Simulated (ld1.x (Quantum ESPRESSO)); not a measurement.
# Pseudopotential generation for osmium: TM, PBE, scalar-relativistic.

osmium, norm-conserving Troullier–Martins (Kleinman–Bylander form), made with ld1.x (Quantum ESPRESSO) 7.5 (PBE, scalar-relativistic). Core [Xe] 4f14, reference 5d6 6s2 6p0. Waves: 6p (bound, empty): rc 3.05 bohr; 5d (bound): rc 2.15 bohr; 6s (bound): rc 2.60 bohr. Local part: the s channel. Core correction: none.

All-electron outer shells of the reference configuration (PBE, scalar-relativistic, ld1.x):

```tsv
shell	level (eV)	outermost node (bohr)	outermost maximum (bohr)
4f	-51.98	–	0.40
5p	-50.84	0.55	1.03
5d	-6.25	0.60	1.36
6s	-6.15	1.20	2.48
6p	-1.27	1.44	3.56
```

**Question.** Estimate the cutoffs (Ry, on a coarse ladder) from which the occupation-weighted sum of valence levels, in a spherical-Bessel basis at the reference potential, stays within 10 and 1 mRy of its value at 400 Ry.

**Answer.** 35 Ry and 40 Ry.

**Question.** Does the potential have ghost states?

**Answer.** No extra level below or beside the all-electron valence levels (p, d, s, f tested).

**Question.** Which valence shell sets the plane-wave cutoff?

**Answer.** 5d: its level needs 35 Ry to come within 1 mRy, against 18 Ry for 6s.

**Question.** Tests: 5d6 6s1 6p0; 5d6 6s0 6p0; 5d5 6s0 6p0; 5d6 6s1 6p1; 5d5 6s2 6p1; 5d7 6s1 6p0; 5d6 6s0 6p2. Which has the largest error in its energy relative to the reference configuration, and how large is it?

**Answer.** 5d5 6s2 6p1, with -66 meV (all-electron minus pseudo) on +6.10 eV.

Run time: the run behind this took 2.3 s on one thread (processor not recorded).
